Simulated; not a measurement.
A set of 12 reactions (redistribution), with CCSD(T)/CBS values in kJ/mol:

| reaction | ΔE |
| --- | --- |
| `[OH][Al]([OH])[F]` + `C[O][Ge]([CH3])([OH])[OH]` → `C[O][Al]([OH])[F]` + `[CH3][Ge]([OH])([OH])[OH]` | 3.8 |
| `CCOBO` + `[SiH3][GaH2]` → `O[BH][GaH2]` + `CCO[SiH3]` | 93.5 |
| `BCCO` + `C[S][Ga]([Cl])[Cl]` → `CBCCO` + `[SH][Ga]([Cl])[Cl]` | -63.8 |
| `O[SiH](Br)O[SiH3]` + `C[NH][SnH2][O]C` → `CO[SiH](Br)O[SiH3]` + `C[NH][SnH2][OH]` | -3.8 |
| `B[S][GaH][Cl]` + `C[Se]C(O)O` → `C[Se][GaH][Cl]` + `BSC(O)O` | -21.3 |
| `F[B]([AlH2])[SiH3]` + `[CH3][SnH]([CH3])[CH3]` → `CB(F)[SiH3]` + `[CH3][SnH]([CH3])[AlH2]` | -106.0 |
| `O[CH2][Al]([SH])[Br]` + `CN(C)B[SiH3]` → `C[N](C)[Al]([SH])[Br]` + `OCB[SiH3]` | 50.8 |
| `[AlH2][CH2][InH2]` + `CO[SiH](O)[SiH3]` → `O[SiH]([SiH3])[O][AlH2]` + `C[CH2][InH2]` | -178.8 |
| `SB1CO1` + `NC=[Se]` → `NB1CO1` + `SC=[Se]` | -7.7 |
| `[F][Sn]([F])([F])[Cl]` + `C[Si]N(C)C` → `C[N](C)[Sn]([F])([F])[F]` + `C[Si]Cl` | 48.7 |
| `N=[C](N)[InH2]` + `C[SiH2]N` → `[CH3][InH2]` + `N=C(N)[SiH2]N` | 6.1 |
| `O[SiH2]/C=C/[SeH]` + `C[O][GeH2][SH]` → `O[SiH2][GeH2][SH]` + `CO/C=C\[SeH]` | 91.3 |

Calculated with an electronic-structure code (gas phase, PBE0-D4/def2-TZVP geometries, no zero-point term in ΔE). CCSD(T)/CBS is the MP2 limit (def2-TZVPP, def2-QZVPP) plus CCSD(T) − MP2 in def2-TZVPP, frozen cores. This one scheme is used for every species. Double bonds are as drawn, so ΔE can hold a change between cis and trans. Functionals use def2-TZVPP. B3LYP here is the variant with VWN-RPA as its local correlation; programs differ in this. def2 core potentials past Kr. For Br, Ga, Ge, In, Se, Sn outer-core shells are correlated without core-valence functions, which leaves a few kJ/mol of doubt a bond. Scalar relativity is left out up to krypton. One conformer a species, not always the lowest.

(1) Give the mean, mean absolute and largest difference (level minus CCSD(T)/CBS, kJ/mol) for: PBE-D4, r2SCAN-D4, PBE0-D4, ωB97X-V, ωB97M-V, B3LYP, MP2/def2-TZVPP, SCS-MP2/def2-TZVPP, CCSD(T)/def2-TZVPP, HF/def2-QZVPP, SCS-MP2/def2-QZVPP, HF/CBS(def2), MP2/CBS(def2), CCSD/CBS(def2). (An estimate is asked.)

The largest T1 diagnostic in the set is 0.017, for `NC=[Se]` (customary mark 0.02).

CCSD(T)/CBS is a level of theory with its own doubt, and the functionals carry their triple-zeta basis error, so these figures describe this set and don't rank the functionals.

## Answers

(1) Computed: 
```csv
level,mean,mean absolute,largest
PBE-D4,0.6,6.8,-21.6
r2SCAN-D4,-0.5,5.3,9.1
PBE0-D4,-0.2,6.3,-18.0
ωB97X-V,0.1,3.2,11.2
ωB97M-V,-0.1,2.6,7.0
B3LYP,-1.2,3.3,-10.3
MP2/def2-TZVPP,0.3,3.0,10.2
SCS-MP2/def2-TZVPP,0.2,3.1,9.7
CCSD(T)/def2-TZVPP,0.8,1.5,3.1
HF/def2-QZVPP,-1.5,6.1,-16.7
SCS-MP2/def2-QZVPP,-0.1,3.3,10.0
HF/CBS(def2),-1.5,6.2,-16.7
MP2/CBS(def2),-0.5,2.7,9.2
CCSD/CBS(def2),-0.9,1.4,-3.6
```

Wall times of runs on species here (5 to 15 atoms): PBE-D4/def2-TZVPP single point (48 runs), 1.3 to 13 s each on 2 to 4 threads, plus one NVIDIA H100 GPU for 5 of the runs; wB97X-V/def2-TZVPP single point (48 runs), 3.5 to 20 s each on 2 to 4 threads, plus one NVIDIA H100 GPU for 5 of the runs; MP2/def2-QZVPP single point (46 runs), 3.1 to 56 s each on 2 to 4 threads, plus one NVIDIA H100 GPU for 7 of the runs; PBE0-D4/def2-TZVP vibrational analysis (34 runs), 41 s to 4.1 min each on 2 to 4 threads, plus one NVIDIA H100 GPU for 2 of the runs. They ran on various AMD EPYC, Arm Neoverse and Intel Xeon processors (where recorded). Some hosts and some GPUs were shared with other jobs. The program was a development build.
